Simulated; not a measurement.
Effect of the nuclear size on neutral berkelium, [Rn] 5f9 7s2. Method: Dirac Kohn-Sham, exchange-only LDA, spin-unpolarised, spherical densities, finite nucleus; open shells fill j = l - 1/2 first; Fermi nuclear charge, rms radius 5.82 fm; computed with a radial shooting solver on a logarithmic mesh with Libxc functionals. The rms radius is varied about that value; shifts are against it.

[
 {"rms radius (fm)": "4.8034", "total energy shift (eV)": "-190", "density at nucleus (e/bohr^3)": "1.064e+07", "1s1/2 shift (meV)": "-72500", "2s1/2 shift (meV)": "-12900", "6s1/2 shift (meV)": "-41.8", "6p1/2 shift (meV)": "0.318", "7s1/2 shift (meV)": "-1.83", "5f7/2 shift (meV)": "5.79", "7p1/2 (empty) shift (meV)": "1.11"},
 {"rms radius (fm)": "5.4838", "total energy shift (eV)": "-63.8", "density at nucleus (e/bohr^3)": "9.772e+06", "1s1/2 shift (meV)": "-24300", "2s1/2 shift (meV)": "-4320", "6s1/2 shift (meV)": "-14.0", "6p1/2 shift (meV)": "0.103", "7s1/2 shift (meV)": "-0.612", "5f7/2 shift (meV)": "1.94", "7p1/2 (empty) shift (meV)": "0.373"},
 {"rms radius (fm)": "5.8153", "total energy shift (eV)": "0", "density at nucleus (e/bohr^3)": "9.411e+06", "1s1/2 shift (meV)": "0.000", "2s1/2 shift (meV)": "0.000", "6s1/2 shift (meV)": "0.000", "6p1/2 shift (meV)": "0.000", "7s1/2 shift (meV)": "0.000", "5f7/2 shift (meV)": "0.000", "7p1/2 (empty) shift (meV)": "0.000"},
 {"rms radius (fm)": "6.2689", "total energy shift (eV)": "89.4", "density at nucleus (e/bohr^3)": "8.967e+06", "1s1/2 shift (meV)": "34100", "2s1/2 shift (meV)": "6060", "6s1/2 shift (meV)": "19.6", "6p1/2 shift (meV)": "-0.139", "7s1/2 shift (meV)": "0.857", "5f7/2 shift (meV)": "-2.72", "7p1/2 (empty) shift (meV)": "-0.522"},
 {"rms radius (fm)": "7.0423", "total energy shift (eV)": "247", "density at nucleus (e/bohr^3)": "8.319e+06", "1s1/2 shift (meV)": "94200", "2s1/2 shift (meV)": "16800", "6s1/2 shift (meV)": "54.3", "6p1/2 shift (meV)": "-0.370", "7s1/2 shift (meV)": "2.37", "5f7/2 shift (meV)": "-7.53", "7p1/2 (empty) shift (meV)": "-1.44"}
]

Slopes of the eigenvalues against <r^2> in GHz/fm^2, as finite differences over the two radii next to the reference (eigenvalue slopes, not the field-shift constants of lines): 1s1/2 1530000, 2s1/2 272000, 6s1/2 882, 6p1/2 -6.36, 7s1/2 38.5, 5f7/2 -122, 7p1/2 (empty) -23.5.

Run times: 5 timed runs behind this took 0.24 s of wall time each, on one thread (processor not recorded).
